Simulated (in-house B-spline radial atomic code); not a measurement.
Configurations of neutral rutherfordium, with energies counted from [Rn] 5f14 (6d3/2)2 7s2. Level of theory: Dirac-Hartree-Fock, average of each configuration as written, Fermi nucleus of rms radius 5.95324 fm; calculated with an all-electron radial atomic-structure program (B-spline basis). Energies include first-order Breit, QED and recoil terms.

Occupations are held fixed; configurations that lie above the ionisation limit could autoionise.

```tsv
configuration	E - E(ref) (eV)	highest orbital	its <r> (bohr)
[Rn] 5f14 (6d3/2)1 (6d5/2)1 7s2	0.58778	6d5/2	2.879
[Rn] 5f14 (6d5/2)1 7s2 (10p1/2)1	4.9107	10p1/2	36.33
[Rn] 5f14 (6d5/2)1 7s2 (11p1/2)1	5.0804	11p1/2	52.8
[Xe] 4f14 5d10 5f14 6s2 (6p1/2)2 (6p3/2)3 (6d3/2)1 (6d5/2)2 7s2	29.465	6d5/2	2.705
```

Order these further configurations by energy, lowest first.
A. [Rn] 5f14 (6d5/2)2 7s2
B. [Xe] 4f14 5d10 5f14 6s2 (6p1/2)1 (6p3/2)4 (6d5/2)2 7s2 (8f5/2)1
C. [Rn] 5f14 (6d3/2)2 (6d5/2)1 7s1
D. [Xe] 4f14 5d10 5f14 6s2 (6p1/2)2 (6p3/2)3 (6d3/2)1 (6d5/2)1 7s2 (10p1/2)1

A (1.0123 eV), C (3.5678 eV), D (33.689 eV), B (55.507 eV).

Time and hardware: 9 timed runs behind this took 2.2 to 9.8 s of wall time each (median 2.5 s), on one thread (processor not recorded).
